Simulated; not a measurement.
Vertical ionisation energy (eV) of eight silicon and germanium compounds: PBE beside CAM-B3LYP, computed with an electronic-structure code for isolated molecules in the bases named; differences from unrounded values. The eight are the first of their class met in an unordered collection, after screening for sound electronic states; none was chosen by its value. Functionals give these values as differences of separate SCF runs (ΔSCF), EOM-CCSD as a root; each molecule has one DFT geometry for both levels.

```tsv
molecule	basis	CAM-B3LYP
C₃H₆OSi, SMILES O=C1CC[SiH2]1	def2-TZVPD	8.87
CH12N2Si3, SMILES C[Si](N)(N)[SiH2][SiH3]	def2-SVPD	8.65
C₄H₁₀Si₂, SMILES C=C1CC[Si@H]1[SiH3]	def2-SVPD	9.13
C₃H₁₀ClNSi, SMILES CN(C)[Si@@H](C)Cl	def2-SVPD	8.71
CH8FNSi2, SMILES C([SiH2][SiH2]N)F	def2-TZVPD	9.08
Si(F)(SH)3 (FH₃S₃Si), SMILES S[Si](F)(S)S	def2-SVPD	10.27
ClGeH5OSi, SMILES Cl[SiH2][O][GeH3]	def2-SVPD	10.77
GeBr2, SMILES [Br][Ge][Br] (connectivity only; charge and spin as stated), neutral, multiplicity 1	def2-SVPD	10.04
```

Q: Estimate the PBE values and say how PBE differs from CAM-B3LYP over the set. (Estimate from the structure and the level; the computed values follow.)

A: 
| molecule | PBE | difference |
|---|---|---|
| C₃H₆OSi, SMILES O=C1CC[SiH2]1 | 8.63 | -0.24 |
| CH12N2Si3, SMILES C[Si](N)(N)[SiH2][SiH3] | 8.05 | -0.60 |
| C₄H₁₀Si₂, SMILES C=C1CC[Si@H]1[SiH3] | 8.69 | -0.44 |
| C₃H₁₀ClNSi, SMILES CN(C)[Si@@H](C)Cl | 8.45 | -0.27 |
| CH8FNSi2, SMILES C([SiH2][SiH2]N)F | 8.63 | -0.45 |
| Si(F)(SH)3 (FH₃S₃Si), SMILES S[Si](F)(S)S | 9.51 | -0.76 |
| ClGeH5OSi, SMILES Cl[SiH2][O][GeH3] | 9.92 | -0.85 |
| GeBr2, SMILES [Br][Ge][Br] (connectivity only; charge and spin as stated), neutral, multiplicity 1 | 9.69 | -0.35 |
PBE lies below CAM-B3LYP in 8 and above it in 0 of the eight; the mean signed difference is -0.49 and the largest -0.85 eV.
